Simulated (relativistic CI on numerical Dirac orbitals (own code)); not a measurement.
# Ra37+: sensitivity of the levels to the model

Base calculation: Dirac-Coulomb-Breit CI, orbitals from a KLI potential per configuration, model QED, unscaled Slater integrals.

Configurations in the expansion (outside the closed core [Ar] 3d10): 4s2 4p6 4d10 4f5, 4s2 4p6 4d9 4f6, 4s2 4p6 4d10 4f4 5s, 4s2 4p5 4d10 4f6, 4s2 4p6 4d10 4f4 5p, 4s2 4p6 4d10 4f3 5s2, 4s2 4p6 4d10 4f3 5s 5p, 4s2 4p6 4d10 4f4 5d, 4s 4p6 4d10 4f6, 4s2 4p6 4d10 4f3 5p2, 4s2 4p6 4d10 4f3 5s 5d, 4p6 4d10 4f7, 4s2 4p6 4d10 4f4 6p. Levels of other configurations are missing.

Variants: (1) P86 correlation estimate; (2) only the first 3 configurations. Shifts of the energy above 4s2 4p6 4d10 4f5 4G°_5/2, in cm⁻¹, for the lowest level and the first level of each name with at least 55 % of one term (blank where a level changes its place among those of its configuration and J or its character, or is not in the variant):

```json
{"Level": "4s2 4p6 4d10 4f5 4G°_5/2", "Base": "0.0", "Δ(1)": "0.0", "Δ(2)": "0.0"}
{"Level": "4s2 4p6 4d10 4f5 6H°_7/2", "Base": "53469.5", "Δ(1)": "-0.4", "Δ(2)": "-399.9"}
{"Level": "4s2 4p6 4d10 4f5 6F°_1/2", "Base": "80068.0", "Δ(1)": "+0.1", "Δ(2)": "+588.1"}
{"Level": "4s2 4p6 4d10 4f5 6H°_9/2", "Base": "84700.6", "Δ(1)": "-0.3", "Δ(2)": "-271.1"}
{"Level": "4s2 4p6 4d10 4f5 2P°_1/2", "Base": "164387.8", "Δ(1)": "+0.4", "Δ(2)": "+573.2"}
{"Level": "4s2 4p6 4d10 4f5 4M°_17/2", "Base": "166891.2", "Δ(1)": "-0.8", "Δ(2)": "-1013.6"}
{"Level": "4s2 4p6 4d10 4f5 4K°_13/2", "Base": "196240.7", "Δ(1)": "-0.1", "Δ(2)": "+200.1"}
{"Level": "4s2 4p6 4d10 4f5 4P°_1/2", "Base": "256397.0", "Δ(1)": "+0.9", "Δ(2)": "+1377.2"}
```

At this charge energies of transitions that change n are usually good to better than 1 %, and those within a shell (Δn = 0) to a few per cent. Terms inside the open d or f shell come out 10 to 20 % too wide with unscaled integrals.

Ionisation energy from the two ground configurations alone: base 1591.66 eV; P86 correlation estimate 1593.84 eV. The NIST ASD value (theoretical) is 1610 eV.

LS names give the leading component of a level, which can be under half, so a name can repeat, a term be missing and a line seem to break the LS rules.

Time and hardware: 3 timed runs behind this took 6.4 to 15 s of wall time each, on one thread (processor not recorded).
